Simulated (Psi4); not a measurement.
Psi4 was given this input:
```
memory 2 GB

molecule {
0 1
C    -1.02555045    0.51141695    0.04925011
Cl    0.46670147   -0.16319083   -0.01323040
H    -1.78062225   -0.29425759   -0.07058381
}

set {
  basis def2-svp
}

energy('mp2')
print_variables()
```

Q: Predict the MP2 correlation energy from MP2/def2-SVP run with Psi4 1.11.

A: -0.2562 Eh

Q: Give the number of basis functions at the level MP2/def2-SVP.

A: 37

Q: Estimate the total energy that MP2/def2-SVP returns for this input.

A: -497.8928 Eh
